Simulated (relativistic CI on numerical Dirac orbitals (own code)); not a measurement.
Line list: Electric-dipole lines, No56+

Method of calculation: Dirac-Coulomb-Breit CI, orbitals from a KLI potential per configuration, QED by a radiative potential, unscaled Slater integrals (own radial code, finite nucleus).

Configurations in the expansion (outside the closed core [Ar] 3d10): 4s2 4p6 4d10, 4s2 4p6 4d9 4f, 4s2 4p5 4d10 4f, 4s 4p6 4d10 4f, 4s2 4p6 4d9 5s, 4s2 4p6 4d9 5p, 4s2 4p6 4d9 5d, 4s2 4p5 4d10 5s, 4s2 4p6 4d9 5f, 4s2 4p5 4d10 5p, 4s2 4p6 4d9 5g, 4s2 4p6 4d9 6s, 4s2 4p5 4d10 5d, 4s 4p6 4d10 5s, 4s2 4p6 4d9 6p, 4s2 4p5 4d10 5f, 4s2 4p6 4d9 6d, 4p6 4d10 4f2, 4p6 4d9 4f3, 4p5 4d10 4f3, 4p6 4d9 4f2 5s, 4p6 4d9 4f2 5p, 4p6 4d9 4f2 5d. Double excitations out of closed p, d and f shells are left out; levels of such configurations are missing from the list, as are those of other unlisted configurations, and high levels can miss mixing partners. These lack a partner that the ground configuration has and come out too high: 4s2 4p5 4d10 5s, 4s2 4p6 4d9 5f, 4s2 4p5 4d10 5p, 4s2 4p6 4d9 5g, 4s2 4p6 4d9 6s.

```
λ vac (Å)                      Lower                        Upper   A (s⁻¹)  log gf  S velocity/length
   6.5709      4s2 4p6 4d10 1S_0 [1]  4s2 4p5 4d10 5d 1P°_1 [121]  3.78e+13   -0.13               0.98
   7.1459      4s2 4p6 4d10 1S_0 [1]    4s2 4p6 4d9 5f 1P°_1 [94]  8.01e+13    0.26               0.94
   7.4963      4s2 4p6 4d10 1S_0 [1]    4s2 4p6 4d9 5f 1P°_1 [84]  1.14e+14    0.46               0.94
   8.5186   4s2 4p6 4d9 4f 3P°_0 [2]    4s2 4p6 4d9 5g 3D_1 [100]  3.43e+13    0.05               0.94
   8.5231   4s2 4p6 4d9 4f 3H°_5 [4]    4s2 4p6 4d9 5g 3H_5 [106]  1.03e+13    0.09               0.96
   8.5301   4s2 4p6 4d9 4f 3P°_1 [3]    4s2 4p6 4d9 5g 3D_2 [101]  3.74e+13    0.31               0.95
   8.5365  4s2 4p6 4d9 4f 3F°_2 [15]    4s2 4p6 4d9 5g 3G_3 [119]  3.55e+13    0.43               0.96
   8.5408  4s2 4p6 4d9 4f 3H°_4 [14]    4s2 4p6 4d9 5g 3I_5 [116]  7.41e+13    0.95               0.97
   8.5473   4s2 4p6 4d9 4f 3D°_2 [5]    4s2 4p6 4d9 5g 3F_3 [104]  3.93e+13    0.48               0.96
   8.5510  4s2 4p6 4d9 4f 3F°_2 [15]    4s2 4p6 4d9 5g 3D_3 [117]  2.50e+13    0.28               0.96
   8.5525   4s2 4p6 4d9 4f 3P°_1 [3]    4s2 4p6 4d9 5g 3D_1 [100]  3.86e+13    0.10               0.93
   8.5532   4s2 4p6 4d9 4f 3H°_5 [4]    4s2 4p6 4d9 5g 3I_6 [102]  7.38e+13    1.02               0.97
   8.5613   4s2 4p6 4d9 4f 3F°_3 [6]    4s2 4p6 4d9 5g 3G_4 [105]  5.05e+13    0.70               0.97
   8.5636   4s2 4p6 4d9 4f 3G°_4 [7]    4s2 4p6 4d9 5g 3H_5 [106]  6.26e+13    0.88               0.97
   8.5666   4s2 4p6 4d9 4f 3G°_4 [7]    4s2 4p6 4d9 5g 3G_4 [105]  1.83e+13    0.26               0.96
   8.5712   4s2 4p6 4d9 4f 3D°_2 [5]    4s2 4p6 4d9 5g 3D_2 [101]  3.05e+13    0.23               0.94
   8.5716  4s2 4p6 4d9 4f 3G°_3 [16]    4s2 4p6 4d9 5g 3H_4 [123]  6.36e+13    0.80               0.97
   8.5731   4s2 4p6 4d9 4f 3F°_3 [6]    4s2 4p6 4d9 5g 3F_3 [104]  2.45e+13    0.28               0.95
   8.6675  4s2 4p6 4d9 4f 3P°_2 [17]    4s2 4p6 4d9 5g 3G_3 [119]  3.24e+13    0.41               0.95
   8.6825  4s2 4p6 4d9 4f 3P°_2 [17]    4s2 4p6 4d9 5g 3D_3 [117]  3.89e+13    0.49               0.94
   8.6829   4s2 4p6 4d9 4f 1D°_2 [9]    4s2 4p6 4d9 5g 1F_3 [107]  5.33e+13    0.62               0.95
   8.6895   4s2 4p6 4d9 4f 3H°_6 [8]    4s2 4p6 4d9 5g 3I_7 [103]  7.53e+13    1.11               0.97
   8.6945  4s2 4p6 4d9 4f 3H°_5 [18]    4s2 4p6 4d9 5g 3I_6 [120]  7.50e+13    1.04               0.97
   8.7012  4s2 4p6 4d9 4f 3F°_3 [19]    4s2 4p6 4d9 5g 3F_4 [126]  6.30e+13    0.81               0.96
   8.7040  4s2 4p6 4d9 4f 3F°_4 [10]    4s2 4p6 4d9 5g 3G_5 [108]  6.30e+13    0.90               0.97
   8.7059  4s2 4p6 4d9 4f 3G°_4 [20]    4s2 4p6 4d9 5g 3H_5 [127]  6.92e+13    0.94               0.97
   8.7144  4s2 4p6 4d9 4f 3G°_5 [11]    4s2 4p6 4d9 5g 3H_6 [109]  6.73e+13    1.00               0.97
   8.7180  4s2 4p6 4d9 4f 3D°_3 [12]    4s2 4p6 4d9 5g 1G_4 [110]  5.83e+13    0.78               0.97
   8.7752  4s2 4p6 4d9 4f 3D°_1 [13]    4s2 4p6 4d9 5g 1D_2 [111]  4.80e+13    0.44               0.99
   8.7779      4s2 4p6 4d10 1S_0 [1]   4s2 4p5 4d10 5s 1P°_1 [51]  2.08e+13   -0.14               0.94
   8.8118  4s2 4p6 4d9 4f 1P°_1 [21]    4s2 4p6 4d9 5g 1D_2 [125]  4.59e+13    0.43               1.04
   15.291  4s2 4p6 4d9 4f 3H°_5 [18]    4s2 4p5 4d10 4f 3G_4 [41]  1.51e+13    0.68               0.94
   15.306  4s2 4p6 4d9 4f 3H°_4 [14]    4s2 4p5 4d10 4f 3G_3 [38]  1.57e+13    0.59               0.94
   17.658  4s2 4p5 4d10 4f 3G_5 [26]    4s 4p6 4d10 4f 3F°_4 [58]  1.02e+13    0.63               0.97
   17.666  4s2 4p5 4d10 4f 3G_4 [23]    4s 4p6 4d10 4f 3F°_3 [57]  1.05e+13    0.54               0.96
   25.682      4s2 4p6 4d10 1S_0 [1]    4s2 4p6 4d9 4f 1P°_1 [21]  1.14e+13    0.53               0.70
   30.492   4s2 4p6 4d9 4f 3H°_5 [4]    4s2 4p5 4d10 4f 3G_4 [23]  2.65e+12    0.52               0.88
   30.518   4s2 4p6 4d9 4f 3H°_6 [8]    4s2 4p5 4d10 4f 3G_5 [26]  2.56e+12    0.59               0.88
   30.556  4s2 4p6 4d9 4f 3G°_5 [11]    4s2 4p5 4d10 4f 3F_4 [28]  1.91e+12    0.38               0.88
   30.623   4s2 4p6 4d9 4f 3G°_4 [7]    4s2 4p5 4d10 4f 3F_3 [25]  2.09e+12    0.31               0.88
   35.993  4s2 4p6 4d9 5p 3F°_2 [36]     4s2 4p6 4d9 5d 3G_3 [68]  2.96e+12    0.60               1.03
   36.075  4s2 4p6 4d9 5p 3F°_3 [35]     4s2 4p6 4d9 5d 3G_4 [53]  2.93e+12    0.71               1.04
   41.636   4s2 4p6 4d9 5s 3D_2 [34]    4s2 4p6 4d9 5p 3F°_3 [48]  1.89e+12    0.54               1.03
   41.657   4s2 4p6 4d9 5s 3D_3 [30]    4s2 4p6 4d9 5p 3F°_4 [42]  1.87e+12    0.64               1.04
   69.194  4s2 4p6 4d9 5p 3F°_4 [42]     4s2 4p6 4d9 5d 3G_5 [61]  5.72e+11    0.65               1.07
```

Terms are leading LS components. Brackets give the number of a level in order of energy, since labels repeat. The list gives strong lines, with weight on those to low levels, among the lowest 400 of 2658 levels, so that lines to higher ones, which can be the strongest, are missing. Levels whose partners in the same complex of configurations lie outside the list can be far off, and so can their lines. Rates are taken at the computed energies, electric ones in the length gauge. A velocity-to-length ratio far from 1 marks an uncertain rate.

At this charge energies of transitions that change n are usually good to better than 1 %, and those within a shell (Δn = 0) to a few per cent.

LS names give the leading component of a level, which can be under half, so a name can repeat, a term be missing and a line seem to break the LS rules.

The run behind this took 5.8 s of wall time on one thread of Arm Neoverse N1. The host was shared with other jobs, which can slow a run.
